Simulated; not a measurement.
The multiplicity was assumed; other spin states weren't computed. The geometry has D3h symmetry (within 0.05 Å) and had no frequency check at the DFT level, so a distortion to lower symmetry isn't ruled out.

Species: Al9N9 cluster started as three stacked hexagons (charge 0, multiplicity 1).

The numbers are results of an electronic-structure code with PBE0-D3(BJ)/def2-SVP, not measurements. No frequencies were computed at this level.

Input:
```yaml
crystal:
  periodic: [false, false, false]
  atoms:
    - { symbol: Al, position_ang: [1.634923, -0.004016, 1.859728] }
    - { symbol: N, position_ang: [0.985188, 1.692482, 1.994199] }
    - { symbol: Al, position_ang: [-0.80983, 1.409221, 1.867903] }
    - { symbol: N, position_ang: [-1.953878, -0.002347, 1.998538] }
    - { symbol: Al, position_ang: [-0.811281, -1.414569, 1.863056] }
    - { symbol: N, position_ang: [0.983405, -1.700241, 1.988561] }
    - { symbol: N, position_ang: [2.028942, -0.000716, -0.004781] }
    - { symbol: Al, position_ang: [0.933028, 1.614827, 0.000372] }
    - { symbol: N, position_ang: [-1.014029, 1.757438, 0.005552] }
    - { symbol: Al, position_ang: [-1.864803, 0.000396, 0.004542] }
    - { symbol: N, position_ang: [-1.014889, -1.757006, -0.000575] }
    - { symbol: Al, position_ang: [0.932023, -1.615365, -0.005139] }
    - { symbol: Al, position_ang: [1.625661, 0.003176, -1.867391] }
    - { symbol: N, position_ang: [0.974466, 1.699783, -1.993232] }
    - { symbol: Al, position_ang: [-0.819794, 1.415036, -1.858967] }
    - { symbol: N, position_ang: [-1.963662, 0.003354, -1.989082] }
    - { symbol: Al, position_ang: [-0.819688, -1.408713, -1.863976] }
    - { symbol: N, position_ang: [0.974518, -1.692941, -1.999308] }
basis:
  gaussian: { orbitals: def2-svp }
hamiltonian:
  xc: pbe0
  dispersion: d3bj
relax:
  max_steps: 150
```

Output:

```
Functional definition: PBE0
2892 factors; integrals over basis functions are off by at most 4.2e-4 eV
mean field evaluation 1: about -72673.6007 eV, gradient 1.6e2 eV
mean field evaluation 2: about -72533.0179 eV, gradient 2.6e2 eV
mean field evaluation 4: about -72724.7983 eV, gradient 2.5e1 eV
mean field evaluation 8: about -72726.2440 eV, gradient 5.9e-1 eV
mean field evaluation 16: about -72726.3031 eV, gradient 5.5e-4 eV
mean field -72726.30307438 eV, -2672.6423423246 hartree, gradient 2.5e-5 eV, S^2 0.000000; 0 other end points of the search recorded, 0 dependent functions left out
reference -72726.30311880 eV, -2672.6423439573 hartree; 90, 90 occupied and 198, 198 virtual orbitals, 2892 factors
relax step   1: F+E_penalty+E_count = -72727.73351743 eV  Δ(F+E_penalty+E_count) = +0.000e0 eV  max|allowed force component| = 7.252e-1 eV/Å  Δτ_max = 0.0000 Å  (33 SCF iters, accepted)
these checks for a lower state are left out or cut short: starts, cluster_reference, orbital_swaps, neighbouring_geometries, increment
2892 factors; integrals over basis functions are off by at most 4.4e-4 eV
mean field -72726.56696190 eV, -2672.6520400124 hartree, gradient 1.2e-5 eV, S^2 0.000000; 0 other end points of the search recorded, 0 dependent functions left out
reference -72726.56700560 eV, -2672.6520416182 hartree; 90, 90 occupied and 198, 198 virtual orbitals, 2892 factors
relax step   2: F+E_penalty+E_count = -72727.99858094 eV  Δ(F+E_penalty+E_count) = -2.651e-1 eV  max|allowed force component| = 4.827e-1 eV/Å  Δτ_max = 0.0320 Å  (33 SCF iters, accepted)
these checks for a lower state are left out or cut short: starts, cluster_reference, orbital_swaps, neighbouring_geometries, increment
2892 factors; integrals over basis functions are off by at most 4.5e-4 eV
mean field evaluation 32: about -72726.6597 eV, gradient 3.3e-4 eV
mean field -72726.65967678 eV, -2672.6554472213 hartree, gradient 1.2e-5 eV, S^2 0.000000; 0 other end points of the search recorded, 0 dependent functions left out
reference -72726.65972031 eV, -2672.6554488209 hartree; 90, 90 occupied and 198, 198 virtual orbitals, 2892 factors
relax step   3: F+E_penalty+E_count = -72728.10321464 eV  Δ(F+E_penalty+E_count) = -1.046e-1 eV  max|allowed force component| = 2.373e-1 eV/Å  Δτ_max = 0.0448 Å  (34 SCF iters, accepted)
these checks for a lower state are left out or cut short: starts, cluster_reference, orbital_swaps, neighbouring_geometries, increment
2892 factors; integrals over basis functions are off by at most 4.6e-4 eV
mean field -72726.63480700 eV, -2672.6545332737 hartree, gradient 1.3e-5 eV, S^2 0.000000; 0 other end points of the search recorded, 0 dependent functions left out
reference -72726.63485086 eV, -2672.6545348856 hartree; 90, 90 occupied and 198, 198 virtual orbitals, 2892 factors
relax step   4: F+E_penalty+E_count = -72728.07494818 eV  Δ(F+E_penalty+E_count) = +2.827e-2 eV  max|allowed force component| = 3.671e-1 eV/Å  Δτ_max = 0.0518 Å  (33 SCF iters, rejected (line search))
these checks for a lower state are left out or cut short: starts, cluster_reference, orbital_swaps, neighbouring_geometries, increment
2892 factors; integrals over basis functions are off by at most 4.6e-4 eV
mean field -72726.67473283 eV, -2672.6560005207 hartree, gradient 1.7e-5 eV, S^2 0.000000; 0 other end points of the search recorded, 0 dependent functions left out
reference -72726.67477644 eV, -2672.6560021236 hartree; 90, 90 occupied and 198, 198 virtual orbitals, 2892 factors
relax step   5: F+E_penalty+E_count = -72728.11321986 eV  Δ(F+E_penalty+E_count) = -1.001e-2 eV  max|allowed force component| = 4.020e-2 eV/Å  Δτ_max = 0.0243 Å  (34 SCF iters, accepted)
these checks for a lower state are left out or cut short: starts, cluster_reference, orbital_swaps, neighbouring_geometries, increment
2892 factors; integrals over basis functions are off by at most 4.6e-4 eV
mean field -72726.67403443 eV, -2672.6559748551 hartree, gradient 1.7e-5 eV, S^2 0.000000; 0 other end points of the search recorded, 0 dependent functions left out
reference -72726.67407797 eV, -2672.6559764553 hartree; 90, 90 occupied and 198, 198 virtual orbitals, 2892 factors
relax step   6: F+E_penalty+E_count = -72728.11368407 eV  Δ(F+E_penalty+E_count) = -4.642e-4 eV  max|allowed force component| = 3.187e-2 eV/Å  Δτ_max = 0.0068 Å  (35 SCF iters, accepted)
these checks for a lower state are left out or cut short: starts, cluster_reference, orbital_swaps, neighbouring_geometries, increment
2892 factors; integrals over basis functions are off by at most 4.6e-4 eV
mean field -72726.67448617 eV, -2672.6559914561 hartree, gradient 2.4e-5 eV, S^2 0.000000; 0 other end points of the search recorded, 0 dependent functions left out
reference -72726.67452975 eV, -2672.6559930577 hartree; 90, 90 occupied and 198, 198 virtual orbitals, 2892 factors
relax step   7: F+E_penalty+E_count = -72728.11399306 eV  Δ(F+E_penalty+E_count) = -3.090e-4 eV  max|allowed force component| = 1.246e-2 eV/Å  Δτ_max = 0.0033 Å  (28 SCF iters, accepted)
these checks for a lower state are left out or cut short: starts, cluster_reference, orbital_swaps, neighbouring_geometries, increment
2892 factors; integrals over basis functions are off by at most 4.6e-4 eV
mean field evaluation 64: about -72726.6745 eV, gradient 1.7e-1 eV
mean field -72726.67457492 eV, -2672.6559947179 hartree, gradient 8.3e-5 eV, S^2 0.000000; 0 other end points of the search recorded, 0 dependent functions left out
reference -72726.67461850 eV, -2672.6559963194 hartree; 90, 90 occupied and 198, 198 virtual orbitals, 2892 factors
relax step   8: F+E_penalty+E_count = -72728.11404219 eV  Δ(F+E_penalty+E_count) = -4.913e-5 eV  max|allowed force component| = 5.950e-4 eV/Å  Δτ_max = 0.0008 Å  (24 SCF iters, accepted)
2892 factors; integrals over basis functions are off by at most 4.6e-4 eV
mean field -72726.67457492 eV, -2672.6559947179 hartree, gradient 8.3e-5 eV, S^2 0.000000; 1 other end points of the search recorded, 0 dependent functions left out
reference -72726.67461850 eV, -2672.6559963194 hartree; 90, 90 occupied and 198, 198 virtual orbitals, 2892 factors
Total energy: -72728.11408577 eV, -2672.7088957657 hartree
Atom 0 at     1.685212    -0.003541     1.806123 Å, force     0.000155     0.000000     0.000384 eV/Å
Atom 1 at     0.967312     1.662768     1.935628 Å, force    -0.000121    -0.000004    -0.000265 eV/Å
Atom 2 at    -0.835453     1.452428     1.814713 Å, force    -0.000071     0.000431     0.000586 eV/Å
Atom 3 at    -1.919653    -0.002816     1.939924 Å, force     0.000263    -0.000049    -0.000364 eV/Å
Atom 4 at    -0.836224    -1.458202     1.809750 Å, force    -0.000132    -0.000443     0.000556 eV/Å
Atom 5 at     0.966429    -1.669904     1.929928 Å, force    -0.000087     0.000079    -0.000229 eV/Å
Atom 6 at     2.034910    -0.000533    -0.004983 Å, force    -0.000051    -0.000009    -0.000001 eV/Å
Atom 7 at     0.958144     1.658162     0.000491 Å, force     0.000024     0.000502    -0.000001 eV/Å
Atom 8 at    -1.016828     1.762088     0.005497 Å, force     0.000042    -0.000099    -0.000002 eV/Å
Atom 9 at    -1.915672     0.000478     0.004686 Å, force    -0.000275     0.000079     0.000007 eV/Å
Atom 10 at    -1.017771    -1.761597    -0.000514 Å, force     0.000064     0.000104    -0.000020 eV/Å
Atom 11 at     0.957249    -1.658663    -0.005177 Å, force     0.000198    -0.000595     0.000005 eV/Å
Atom 12 at     1.676340     0.002654    -1.814354 Å, force     0.000228    -0.000017    -0.000367 eV/Å
Atom 13 at     0.957846     1.669400    -1.934642 Å, force    -0.000081    -0.000126     0.000258 eV/Å
Atom 14 at    -0.844304     1.458613    -1.805631 Å, force    -0.000161     0.000407    -0.000582 eV/Å
Atom 15 at    -1.929108     0.003787    -1.930508 Å, force     0.000201     0.000055     0.000379 eV/Å
Atom 16 at    -0.845086    -1.452035    -1.810601 Å, force    -0.000079    -0.000354    -0.000584 eV/Å
Atom 17 at     0.956957    -1.663288    -1.940330 Å, force    -0.000118     0.000038     0.000240 eV/Å
Dipole moment:     0.000192    -0.000013    -0.000000 e Å
```

Cost: about 12 core-minutes (a rough figure).
